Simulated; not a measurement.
C2H5GeN, SMILES `[GeH3][N]1C=C1`, one more setting.

```yaml
crystal:
  periodic: [false, false, false]
  atoms:
    - {symbol: Ge, position_ang: [-0.207391, 1.127349, -0.910018]}
    - {symbol: N, position_ang: [-0.087047, -0.762617, -0.423414]}
    - {symbol: C, position_ang: [0.903782, -1.171048, 0.344216]}
    - {symbol: C, position_ang: [-0.135196, -1.373305, 0.984242]}
    - {symbol: H, position_ang: [0.607326, 1.380658, -1.986233]}
    - {symbol: H, position_ang: [0.130349, 1.881980, 0.446090]}
    - {symbol: H, position_ang: [-1.939340, 1.413760, -0.971587]}
    - {symbol: H, position_ang: [1.970339, -1.287084, 0.370963]}
    - {symbol: H, position_ang: [-0.968738, -1.346442, 1.633279]}
basis:
  gaussian: {orbitals: STO-3G}
hamiltonian: {xc: {name: r2SCAN50}}
scf: {lower_state_search: full}
output: {forces: true}
```

```sh
$ dft run in.yaml --threads 2 --pin off --events-out ev --progress --plain --max-ram 4352MiB
```

Shortened log:

```
Functional definition: r2SCAN50
  name "r2SCAN50"
  cite "Bursch, Neugebauer, Ehlert & Grimme, J. Chem. Phys. 156, 134105 (2022) doi:10.1063/5.0086040"
  cite "Furness, Kaplan, Ning, Perdew & Sun, J. Phys. Chem. Lett. 11, 8208 (2020) doi:10.1021/acs.jpclett.0c02405"
  cite "Furness, Kaplan, Ning, Perdew & Sun, J. Phys. Chem. Lett. 11, 9248 (2020) doi:10.1021/acs.jpclett.0c03077"
  parent r2scan
  parameter a = 0.5
  parameter k0 = 0.174
  parameter k1 = 0.065
  parameter a1 = 4.9479
  exchange = (1 - a)*r2scan_x(k0 = k0, k1 = k1, a1 = a1) + a*exact_x
  correlation = r2scan_c
459 factors; integrals over basis functions are off by at most 3.5e-5 eV
mean field evaluation 1: about -59461.0567 eV, gradient 1.9e1 eV
mean field evaluation 2: about -59461.0615 eV, gradient 1.9e1 eV
mean field evaluation 4: about -59462.2709 eV, gradient 2.1e0 eV
mean field evaluation 8: about -59462.2843 eV, gradient 3.5e-2 eV
mean field -59462.28432473 eV, -2185.1986439497 hartree, gradient 3.1e-5 eV, S^2 0.000000; 0 other end points of the search recorded, 0 dependent functions left out
the calculation of the forces begins
reference -59462.28432825 eV, -2185.1986440794 hartree; 28, 28 occupied and 10, 10 virtual orbitals, 459 factors
Total energy: -59462.28432825 eV, -2185.1986440794 hartree
Atom 0 at    -0.207391     1.127349    -0.910018 Å, force    -4.142266     0.108038     4.586206 eV/Å
Atom 1 at    -0.087047    -0.762617    -0.423414 Å, force    -5.540407     3.584198    -7.688245 eV/Å
Atom 2 at     0.903782    -1.171048     0.344216 Å, force     9.908164    -2.376086     2.841275 eV/Å
Atom 3 at    -0.135196    -1.373305     0.984242 Å, force    -4.915165     0.722265     2.605150 eV/Å
Atom 4 at     0.607326     1.380658    -1.986233 Å, force    -0.044998     0.119432    -0.296962 eV/Å
Atom 5 at     0.130349     1.881980     0.446090 Å, force    -0.217034    -0.904038    -2.521752 eV/Å
Atom 6 at    -1.939340     1.413760    -0.971587 Å, force     4.386366    -0.710289    -0.385392 eV/Å
Atom 7 at     1.970339    -1.287084     0.370963 Å, force     0.615609     0.146079    -0.263329 eV/Å
Atom 8 at    -0.968738    -1.346442     1.633279 Å, force    -0.050272    -0.689599     1.123049 eV/Å
Dipole moment:     0.157875     0.259992     0.122130 e Å
```

Hardware: 2 threads of an Arm Neoverse V2 on a shared host. Wall time 1.5 s, peak host memory 0.39 GiB.
